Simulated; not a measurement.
Calculated with an electronic-structure code (gas phase, PBE0-D4/def2-TZVP geometries, no zero-point term in ΔE). CBS: MP2 limit from def2 TZ/QZ plus the TZ coupled-cluster correction, frozen cores. DFT in def2-TZVPP. Elements past krypton have def2 core potentials. For Br, In outer-core shells are correlated without core-valence functions, which leaves a few kJ/mol of doubt a bond. Scalar relativity is left out up to krypton. One conformer a species, not always the lowest.

Consider the redistribution: `C[O][In]([Cl])[Br]` + `FCC[SiH3]` → `C[O][In]([F])[Cl]` + `[SiH3]CCBr`.

CCSD(T)/CBS gives +0.52 eV.

(1) Another level gave +0.48 eV. Which?
A. MP2/def2-TZVPP
B. B2PLYP/def2-TZVPP
C. HF/def2-TZVPP
D. ωB97X-V/def2-TZVPP

Largest T1 diagnostic among the species: 0.016.

Answers

(1) A. MP2/def2-TZVPP 0.48, B2PLYP 0.54, HF/def2-TZVPP 0.80, ωB97X-V 0.58 eV.

From PBE to PBE0 (25 % exact exchange), in def2-TZVPP and without D4, ΔE moves by +0.10 eV. At CCSD(T), def2-SVP lies +0.20 eV from the extrapolated value and def2-TZVPP +0.02 eV. In def2-TZVPP, CCSD(T) changes the Hartree–Fock value by −0.25 eV (the triples alone add −0.04 eV) and MP2 changes it by −0.31 eV.

CCSD(T)/CBS has its own doubt, a few kJ/mol and more with outer-core shells, so smaller differences from it don't rank the levels.

Wall times of runs on species here (8 to 11 atoms): PBE0-D4/def2-TZVPP single point (4 runs), 2.7 to 8 s each on 2 to 4 threads; CCSD(T)/def2-TZVPP single point (4 runs), 9.5 s to 9.1 min each on 2 to 4 threads, plus one NVIDIA H100 GPU for one of the runs. They ran on various AMD EPYC and Arm Neoverse processors. The hosts and some GPUs were shared with other jobs. The program was a development build.
